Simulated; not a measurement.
Wavefunction ladder for C₂H₈O₂Si (`CO[SiH2]CO`)

Z-matrix (Å, degrees):
```
C
O 1 1.410
H 1 1.097 2 111.8
H 1 1.091 2 108.3 3 -119.3
H 1 1.096 2 111.4 3 121.4
Si 2 1.651 1 122.6 3 -65.8
C 6 1.882 2 108.0 1 74.6
H 6 1.481 2 105.5 1 -166.4
H 6 1.493 2 110.5 1 -46.1
O 7 1.423 6 111.2 2 51.1
H 7 1.101 6 110.9 2 -73.2
H 7 1.095 6 110.2 2 169.6
H 10 0.962 7 108.4 6 -41.4
```

The species carries charge 0 and has multiplicity 1. The geometry is a stationary point of PBE0-D4/def2-TZVP. It is one conformer, not always the lowest. Frozen core, restricted reference. CBS rows extrapolate triple and quadruple zeta; past MP2 they add the triple-zeta difference.

```tsv
basis	HF (Eh)	MP2 corr.	CCSD corr.	(T)	CCSD(T) total
def2-SVP	-518.79440	-0.75316	-0.80920	?	?
def2-TZVPP	?	-0.95180	-0.99643	-0.03607	?
def2-QZVPP	?	?	–	–	–
CBS(def2)	-519.20360	-1.07511	-1.11975	as TZ	-520.35942
```

(1) Fill in the withheld values. (Best estimate.)

## Answers

(1) The calculation gave: def2-SVP (T): -0.01976; def2-SVP CCSD(T) total: -519.62336; def2-TZVPP HF (Eh): -519.18017; def2-TZVPP CCSD(T) total: -520.21267; def2-QZVPP HF (Eh): -519.20076; def2-QZVPP MP2 corr.: -1.02264.

Wall times of runs on this molecule (13 atoms): PBE0-D4/def2-SVP single point, 0.95 s; CCSD(T)/def2-SVP single point, 6 s; PBE0-D4/def2-TZVP relaxation, 37 s; CCSD(T)/def2-TZVPP single point, 3.2 min. They ran on 4 threads of Arm Neoverse V2. The hosts were shared with other jobs. The program was a development build.
